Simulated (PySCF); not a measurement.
Method: PBE-D3(BJ)/def2-TZVP // B3LYP-D3(BJ)/def2-TZVP (PySCF). Isolated molecules, 0 K electronic values unless said otherwise. 

Reference species (SMILES): `C=C1C[C@@H]1C` (neutral, multiplicity 1).

The HOMO is -6.25 eV.

Changed species: `CC1(C)C=C1`.

**Question.** What does the change do to the HOMO?

**Answer.** the HOMO rises by 0.18 eV, to -6.07 eV.
